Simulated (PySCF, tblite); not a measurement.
Isomers of C9H10O2. Method: GFN2-xTB as coded in tblite; computed harmonic values from a numerical Hessian at the method's own geometry, unscaled. This tight-binding method is rough: wavenumbers can miss measured ones by several per cent, in bad cases by 10 to 20. One conformer each.

Electronic energies: PBE0-D3(BJ)/def2-SVP at its own geometries (PySCF, gas phase).

```tsv
SMILES	electronic energy, lowest = 0 (kcal/mol)
C=CCOc1ccc(O)cc1	39.9
CCOC(=O)c1ccccc1	0.0
COC(=O)c1cccc(C)c1	0.4
```

Problem. How do GFN2-xTB zero-point energies change the relative energies?

Solution. 
```tsv
SMILES	ZPE (kcal/mol)	of it from modes above 1550 cm⁻¹	electronic (kcal/mol)	with ZPE, lowest = 0 (kcal/mol)	lowest mode (cm⁻¹)	rings
CCOC(=O)c1ccccc1	104.6	50.7	0.0	0.4	32	1
COC(=O)c1cccc(C)c1	103.7	50.6	0.4	0.0	28	1
C=CCOc1ccc(O)cc1	103.3	51.4	39.9	39.1	42	1
```

The zero-point energies span 1.3 kcal/mol, from `C=CCOc1ccc(O)cc1` to `CCOC(=O)c1ccccc1`. With it `COC(=O)c1cccc(C)c1` becomes the lowest.

Problem. And how do the electronic energies of GFN2-xTB itself compare?

Solution. `CCOC(=O)c1ccccc1` 2.1; `COC(=O)c1cccc(C)c1` 0.0; `C=CCOc1ccc(O)cc1` 29.6 kcal/mol, lowest = 0. Against the energies above, taken from the same isomer `CCOC(=O)c1ccccc1`, the largest difference is 12.4 kcal/mol. The two levels were optimised apart and needn't hold the same conformer.

Problem. What do entropy and thermal enthalpy add at 298.15 K and 1 bar (rigid rotor, harmonic oscillator, one conformer each)?

Solution. 
| SMILES | point group | symmetry number | S (cal/(mol K)) | H − H(0) (kcal/mol) | ZPE + H − H(0) − TS (kcal/mol) |
| --- | --- | --- | --- | --- | --- |
| CCOC(=O)c1ccccc1 | C1 | 1 | 102.6 | 7.16 | 81.1 |
| COC(=O)c1cccc(C)c1 | C1 | 1 | 108.2 | 7.67 | 79.1 |
| C=CCOc1ccc(O)cc1 | C1 | 1 | 101.6 | 7.20 | 80.2 |

Wall time of the runs with 21 atoms in the input: PBE0-D3(BJ)/def2-SVP geometry optimisation in PySCF (3 runs), 68 s to 2.6 min each. They ran on 2 threads of various AMD EPYC and Intel Xeon processors. The times give a sense of scale. The hosts were shared with other jobs.
